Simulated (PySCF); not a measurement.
**Rn²⁺: excitation energy**

Rn²⁺ [Xe] 4f14 5d10 6s2 6p4 (3P) → Rn²⁺ [Xe] 4f14 5d10 6s2 6p3 7s1 (5S), as a difference of total energies. Calculation: PySCF 2.14, in aug-cc-pVQZ-PP with ECP60MDF (7s7p5d3f2g, 92 functions); a scalar-relativistic core potential. Correlated levels: valence: 5s2 5p6 5d10 frozen. The calculations carry no spin-orbit coupling.

| method | excitation energy (eV) |
| --- | --- |
| UHF | 12.183 |
| LDA | 12.631 |
| PBE | 12.444 |
| PBE0 | 12.610 |
| r2SCAN | 12.899 |
| r2SCAN0 | 12.895 |
| M06-L | 13.106 |
| MN15 | 12.605 |
| PBEsol | 12.502 |
| MP2 (valence) | 12.460 |
| SCS-MP2 (valence) | 12.729 |

Q: How much does correlation contribute at MP2 (valence)?

A: 12.460 − (12.183) = 0.277 eV, measured against UHF.

Spin-orbit coupling is strong in these open shells (close to jj coupling). The scalar numbers leave it out and a first-order estimate fails, so it can dominate the gap to the real levels.

The promoted electron is Rydberg-like, and one or two diffuse shells describe it only roughly, which tends to raise the upper state.
